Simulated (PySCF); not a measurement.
## How methods differ on the fine-structure interval of Cf⁷⁹⁺

Cf⁷⁹⁺ [Ar] 3d1 [3d3/2^1, M_J = 3/2] → Cf⁷⁹⁺ [Ar] 3d1 [3d5/2^1, M_J = 5/2], as a difference of total energies. All numbers are calculated (PySCF 2.14, the two-component X2C-1e Hamiltonian, in an even-tempered Gaussian basis (15 s from 32 bohr⁻², ratio 2.8; 13 p from 42 bohr⁻², ratio 2.8; 8 d from 42 bohr⁻², ratio 2.8; 3 f from 130 bohr⁻², ratio 3)). Correlated levels: [Ne] frozen; the 72 highest virtual spinors dropped. "Screened" scales the spin-orbit matrix elements by Boettger's factors to mimic the two-electron term; Breit and QED terms are absent.

| method | fine-structure interval (cm⁻¹) |
| --- | --- |
| GHF (screened spin-orbit) | 2311500 |
| GMP2 (screened spin-orbit) | 2312900 |
| GHF (bare spin-orbit) | 2579200 |
